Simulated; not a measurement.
Vertical ionisation energy (eV) of eight silicon and germanium compounds: PBE beside PBE0, computed with an electronic-structure code for isolated molecules in the bases named; differences from unrounded values. The eight are the first of their class met in an unordered collection, after screening for sound electronic states; none was chosen by its value. Functionals give these values as differences of separate SCF runs (ΔSCF), EOM-CCSD as a root; each molecule has one DFT geometry for both levels.

| molecule | basis | PBE0 | PBE | difference |
|---|---|---|---|---|
| C2H9NSi3, SMILES C1(C[SiH2][SiH2]N=1)[SiH3] | def2-SVPD | 8.34 | 8.17 | -0.17 |
| CH₇NOSi₂, SMILES N1[SiH2]O[SiH2]C1 | def2-TZVPD | 8.90 | 8.73 | -0.17 |
| ClF2H3Si2, SMILES F[SiH](F)[SiH2]Cl | def2-SVPD | 10.67 | 10.23 | -0.44 |
| BrF2HOSi, SMILES F[Si](Br)(O)F | def2-SVPD | 11.84 | 11.39 | -0.45 |
| difluoromethyl(methyl)silane (C2H6F2Si), SMILES C[SiH2]C(F)F | def2-SVPD | 10.85 | 10.38 | -0.47 |
| C3H4ClNSi, SMILES Cl[Si@@H]1C=CN=C1 | def2-SVPD | 9.48 | 9.16 | -0.33 |
| C₃H₈Ge, SMILES C=[CH][GeH2][CH3] | def2-SVPD | 9.85 | 9.68 | -0.17 |
| C3H11FSi2, SMILES CC(C)[SiH2][SiH2]F | def2-SVPD | 9.68 | 9.34 | -0.35 |

PBE lies below PBE0 in 8 and above it in 0 of the eight; the mean signed difference is -0.32 and the largest -0.47 eV.
